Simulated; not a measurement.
`N[Si](N)(F)F` + `CC/C=C(\F)Cl` → `CC[Si](N)(N)F` + `F/C=C(\F)Cl`  (formal exchange of groups at the Si–F bond)

Program: an electronic-structure code. Geometries: PBE0-D4/def2-TZVP. ΔE: electronic, gas phase. CCSD(T)/CBS is the MP2 limit (def2-TZVPP, def2-QZVPP) plus CCSD(T) − MP2 in def2-TZVPP, frozen cores. Double bonds are as drawn, so ΔE can hold a change between cis and trans. Functionals use def2-TZVPP. B3LYP here is the variant with VWN-RPA as its local correlation; programs differ in this. Each species was taken in one conformer, which may not be the lowest.

| level | ΔE (kJ/mol) | difference from CCSD(T)/CBS |
| --- | --- | --- |
| PBE-D4 | 218.6 | -28.5 |
| PBE0-D4 | 229.7 | -17.4 |
| B2PLYP | 244.4 | -2.7 |
| PBE | 221.3 | -25.8 |
| r2SCAN | 237.2 | -9.9 |
| B3LYP | 236.8 | -10.3 |
| HF/def2-TZVPP | 257.6 | 10.5 |
| MP2/def2-TZVPP | 254.7 | 7.6 |
| SCS-MP2/def2-TZVPP | 251.5 | 4.4 |
| CCSD/def2-TZVPP | 247.1 | 0.0 |
| CCSD(T)/def2-TZVPP | 244.3 | -2.8 |
| MP2/def2-QZVPP | 257.0 | 9.9 |
| SCS-MP2/def2-QZVPP | 253.9 | 6.8 |
| HF/CBS(def2) | 259.6 | 12.5 |
| MP2/CBS(def2) | 257.6 | 10.5 |
| CCSD/CBS(def2) | 250.0 | 2.9 |
| CCSD(T)/CBS | 247.1 | 0 |

Largest T1 diagnostic among the species: 0.012.

The D4 term adds −4.1 kJ/mol with B3LYP and −2.5 kJ/mol with PBE0; it sums over pairs of atoms, weighted by their polarisabilities, and B3LYP, whose exchange is more repulsive, gets the larger term. From PBE to PBE0 (25 % exact exchange), in def2-TZVPP and without D4, ΔE moves by +10.9 kJ/mol.

CCSD(T)/CBS has its own doubt, a few kJ/mol and more with outer-core shells, so smaller differences from it don't rank the levels.

Wall times of runs on species here (6 to 15 atoms): PBE-D4/def2-TZVPP single point (4 runs), 0.85 to 11 s each on 2 to 4 threads, plus one NVIDIA H100 GPU for one of the runs; PBE0-D4/def2-TZVP vibrational analysis (2 runs), 32 s to 6.4 min each on 2 to 4 threads. They ran on various AMD EPYC and Arm Neoverse processors (where recorded). Some hosts and some GPUs were shared, so the times are rough. The program was a development build.
